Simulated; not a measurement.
Question: Charge is removed step by step from the 3d down level of the rhenium ion Re44+, starting from [Ar] 3d(up 5, down 5) 4s2 4p1. Code: a radial shooting solver on a logarithmic mesh with Libxc functionals. Model: scalar-relativistic Kohn-Sham, PBE, spin-polarised, spherical densities, point nucleus; open shells are filled with parallel spins first (spin-orbit coupling, left out, can overturn this in heavy ions). At the starting occupation the eigenvalue is -3950.6 eV. Estimate the energy to remove one whole electron from this level, the eigenvalue at the end, and how far E(n) bends from a straight line.

Answer: Delta-SCF 4010.8 eV; final eigenvalue -4076.3 eV; the deviation from the straight line is -15.706 eV at 0.5 electron removed, the largest on the grid computed. Slater's transition state (half an electron removed) gives 4013.3 eV. Integrating minus the eigenvalue over the occupation (Janak's theorem) gives 4013.4 eV. In this scalar-relativistic scheme the density is built from large components alone, so the theorem holds only approximately. The mean slope of the eigenvalue, de/dn, is 126 eV per electron.

Timing: 5 timed runs behind this needed 0.13 s of wall time each, on one thread (processor not recorded).
